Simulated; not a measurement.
`C[CH](O)[SnH3]`, relaxed with RKS PBE-D4/def2-SVP from a rough embedded geometry. The force threshold is 0.03 eV/Å; the program also tests the step.

The species carries charge 0 and has multiplicity 1. Sn: def2 effective core potential.

Start:

```xyz
12

C     0.727   -0.885    0.774
C     0.419    0.419    0.194
O    -0.061    1.250    1.178
Sn   -1.148    0.205   -1.313
H     1.128   -1.626   -0.014
H     1.541   -0.837    1.582
H    -0.168   -1.380    1.268
H     1.280    0.863   -0.263
H     0.707    1.605    1.756
H    -2.510   -0.502   -0.603
H    -0.445   -0.871   -2.563
H    -1.470    1.760   -1.998
```

Problem. How much energy does the relaxation release, and in how many steps? (Estimate.)

Solution. The program gave: 35.01 kJ/mol, in 6 steps, 1 of them rejected.

Problem. Which bonds change most? (An estimate is asked.)

Solution. The program gave: C1–C2 from 1.460 to 1.525 Å; Sn4–H11 from 1.793 to 1.735 Å; C2–O3 from 1.374 to 1.422 Å; O3–H9 from 1.025 to 0.978 Å.

Problem. Give the relaxed structure. (An estimate is asked.)

Solution. The calculation gave: 
```xyz
12

C     0.792   -0.930    0.826
C     0.448    0.409    0.181
O    -0.091    1.343    1.110
Sn   -1.119    0.227   -1.355
H     1.202   -1.648    0.086
H     1.566   -0.797    1.617
H    -0.096   -1.390    1.306
H     1.353    0.817   -0.333
H     0.565    1.461    1.824
H    -2.533   -0.439   -0.613
H    -0.597   -0.832   -2.627
H    -1.488    1.778   -2.022
```
